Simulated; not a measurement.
The multiplicity was assumed; other spin states weren't computed.

Z-matrix (Å, degrees):
```
Sc
Si 1 2.6736
Si 2 2.6735 1 64.50
Si 3 2.3998 2 64.88 1 -75.38
Si 4 2.4631 3 118.50 2 26.92
Si 5 2.3989 4 121.33 3 4.42
Si 3 2.4634 4 121.31 5 -4.36
Si 7 2.3993 3 118.77 4 4.12
Si 6 2.4635 5 121.14 4 66.31
Si 9 2.3987 6 118.82 5 3.95
Si 10 2.4618 9 118.63 6 -74.45
Si 11 2.3990 10 121.36 9 4.24
Si 11 2.4630 12 118.65 3 -4.38
Si 13 2.3981 11 121.35 12 4.62
Si 14 2.6721 13 64.95 11 97.27
Si 4 2.6727 3 64.71 7 97.54
Si 1 2.6745 2 109.39 3 -90.27
```
Charge -1, spin multiplicity 1.

Task: Give the HOMO, charge on the central atom (Mulliken) and total energy at the level PBE0-D3(BJ)/def2-SVPD // PBE-D3(BJ)/def2-SVP.

Result: 
```
Quantity                                      Result
-------------------------------------  -------------
HOMO                                        -3.19 eV
charge on the central atom (Mulliken)        -1.28 e
total energy                           -5389.3766 Ha
```
